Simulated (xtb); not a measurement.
xtb input:

```bash
xtb mol.xyz --gfn 2 --sp --chrg -1 --uhf 2
```
mol.xyz:
```
2

Si    -0.00000000    -0.00000000    -1.60880547
Br     0.00000000     0.00000000     0.64352219
```

Q: Predict the final energy.

A: -5.88358 Eh (GFN2-xTB).
